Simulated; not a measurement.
The numbers below are computed, except where a source is named.
Species: Cm92+. Configuration: [He] 2s2 (the NIST ground configuration).

Code: a radial shooting solver on a logarithmic mesh with Libxc functionals. Model: scalar-relativistic Kohn-Sham, LDA (Slater exchange, Perdew-Wang correlation), spin-polarised, spherical densities, point nucleus.

Energy parts (eV):
total: -363148.00
kinetic: 500024.08
electron-nucleus: -868553.69
Hartree: 7800.88
exchange-correlation: -2419.27

Orbitals (lengths in bohr, moments of r in powers of bohr; r(max) is where P^2 peaks):
| orbital | occ. | eigenvalue (eV) | <1/r> | r(max) |
|---|---|---|---|---|
| 1s | 2 | -142103.0 | 133.6 | 0.007480 |
| 2s | 2 | -35971.43 | 32.65 | 0.04417 |
| 2p | 0 | -31619.15 | 26.55 | 0.03781 |
| 3s | 0 | -15166.34 | 13.32 | 0.1177 |
| 3d | 0 | -13225.63 | 10.79 | 0.09277 |

The highest occupied level is 2s at -35971 eV. The density falls to 0.001 e/bohr^3 at r = 0.21 bohr. Summed over all electrons, <r^2> = 0.006866 bohr^2, which gives a Langevin (diamagnetic) susceptibility term of -0.00544 x 10^-6 cm^3/mol. For comparison, the ionisation energy in NIST's Atomic Spectra Database is 36000 eV (theoretical). In exact Kohn-Sham theory the highest level is minus the ionisation energy, but local and semilocal functionals leave it too shallow, through self-interaction and a potential that decays too fast; potentials with the right tail come closer.

Beside tabulated values, note that scalar-relativistic runs lack spin-orbit coupling.

Time and hardware: the calculation behind this needed 0.07 s of wall time on one thread (processor not recorded).
